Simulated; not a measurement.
A set of 12 reactions (ligand exchange), with CCSD(T)/CBS values in kJ/mol:

| reaction | ΔE |
| --- | --- |
| `[OH][Sn][Br]` + H–F → `[OH][Sn][F]` + HBr | 42.8 |
| `[SiH3][SiH2][S][GeH3]` + HCl → `Cl[SiH2][S][GeH3]` + SiH₄ | -94.3 |
| `NC#C[SiH3]` + `CCO` → `CCO[SiH3]` + `C#CN` | -44.0 |
| `[OH][Zr]([F])([F])[F]` + H–F → `[F][Zr]([F])([F])[F]` + H₂O | -39.8 |
| `[OH][Ge][OH]` + H–F → `[OH][Ge][F]` + H₂O | -40.4 |
| `C[N](C)[Ga]([OH])[Cl]` + `O[SiH3]` → `[OH][Ga]([Cl])[O][SiH3]` + `CNC` | -20.7 |
| `[CH3][GeH2][CH2]Br` + HCl → `[CH3][GeH2][Cl]` + `CBr` | -90.0 |
| `C#[C][Zn][F]` + HCl → `[F][Zn][Cl]` + `C#C` | -80.7 |
| `C[O][Y]([O]C)[O]C` + HCl → `C[O][Y]([Cl])[O]C` + CH₃OH | -66.9 |
| `C[Se]B(Cl)Cl` + H–F → `C[Se]B(F)Cl` + HCl | -43.6 |
| `CC(C)(C)C[Si](C)(F)F` + `CCO` → `CCO[Si](C)(F)F` + `CC(C)(C)C` | -127.6 |
| `OC#C[SiH3]` + `[OH][Cd][Br]` → `[SiH3][O][Cd][Br]` + `C#CO` | -61.3 |

Calculated with an electronic-structure code (gas phase, PBE0-D4/def2-TZVP geometries, no zero-point term in ΔE). CCSD(T)/CBS adds triple-zeta CCSD(T) − MP2 to the extrapolated MP2 energy (def2 sets, frozen cores). This one scheme is used for every species. DFT in def2-TZVPP. B3LYP here is the variant with VWN-RPA as its local correlation; programs differ in this. Elements past krypton have def2 core potentials. For Br, Cd, Ga, Ge, Se, Sn, Y, Zr outer-core shells are correlated without core-valence functions, which leaves a few kJ/mol of doubt a bond. Scalar relativity is left out up to krypton. One conformer a species, not always the lowest.

(1) Give the mean, mean absolute and largest difference (level minus CCSD(T)/CBS, kJ/mol) for: PBE-D4, r2SCAN-D4, PBE0-D4, B3LYP-D4, ωB97X-V, B2PLYP, PBE, B3LYP, MP2/def2-TZVPP, SCS-MP2/def2-TZVPP, CCSD/def2-TZVPP, SCS-MP2/def2-QZVPP, MP2/CBS(def2), CCSD/CBS(def2). (An estimate is asked.)

The largest T1 diagnostic in the set is 0.018, for `[OH][Sn][F]` (customary mark 0.02).

CCSD(T)/CBS is a level of theory with its own doubt, and the functionals carry their triple-zeta basis error, so these figures describe this set and don't rank the functionals.

## Answers

(1) The calculation gave: 
```json
{"level": "PBE-D4", "mean": "5.2", "mean absolute": "8.6", "largest": "17.9"}
{"level": "r2SCAN-D4", "mean": "-1.5", "mean absolute": "5.8", "largest": "9.8"}
{"level": "PBE0-D4", "mean": "2.5", "mean absolute": "5.7", "largest": "10.2"}
{"level": "B3LYP-D4", "mean": "-1.9", "mean absolute": "4.5", "largest": "-9.5"}
{"level": "ωB97X-V", "mean": "-3.6", "mean absolute": "5.1", "largest": "-11.8"}
{"level": "B2PLYP", "mean": "-3.6", "mean absolute": "5.8", "largest": "-10.7"}
{"level": "PBE", "mean": "3.1", "mean absolute": "9.1", "largest": "18.8"}
{"level": "B3LYP", "mean": "-5.3", "mean absolute": "7.7", "largest": "-16.2"}
{"level": "MP2/def2-TZVPP", "mean": "2.2", "mean absolute": "4.1", "largest": "18.2"}
{"level": "SCS-MP2/def2-TZVPP", "mean": "-1.5", "mean absolute": "4.8", "largest": "15.1"}
{"level": "CCSD/def2-TZVPP", "mean": "-1.6", "mean absolute": "4.1", "largest": "11.9"}
{"level": "SCS-MP2/def2-QZVPP", "mean": "-2.5", "mean absolute": "3.5", "largest": "-10.6"}
{"level": "MP2/CBS(def2)", "mean": "1.4", "mean absolute": "3.4", "largest": "10.4"}
{"level": "CCSD/CBS(def2)", "mean": "-2.4", "mean absolute": "2.4", "largest": "-4.3"}
```

Wall times of runs on species here (2 to 23 atoms): PBE-D4/def2-TZVPP single point (39 runs), 0.2 to 15 s each on 2 to 6 threads, plus one NVIDIA H100 GPU for 6 of the runs; B3LYP-D4/def2-TZVPP single point (39 runs), 0.25 to 22 s each on 2 to 6 threads, plus one NVIDIA H100 GPU for 6 of the runs; wB97X-V/def2-TZVPP single point (39 runs), 0.4 to 15 s each on 2 to 6 threads, plus one NVIDIA H100 GPU for 6 of the runs; CCSD(T)/def2-QZVPP single point (10 runs), 0.75 s to 2.9 min each on 2 to 4 threads; PBE0-D4/def2-TZVP relaxation (39 runs), 0.65 to 90 s each on 2 to 6 threads, plus one NVIDIA H100 GPU for 8 of the runs; PBE0-D4/def2-TZVP vibrational analysis (32 runs), 0.8 s to 3.1 min each on 2 to 4 threads, plus one NVIDIA H100 GPU for 2 of the runs. They ran on various AMD EPYC, Arm Neoverse and Intel Xeon processors (where recorded). Some hosts and some GPUs were shared, and the program was a development build.
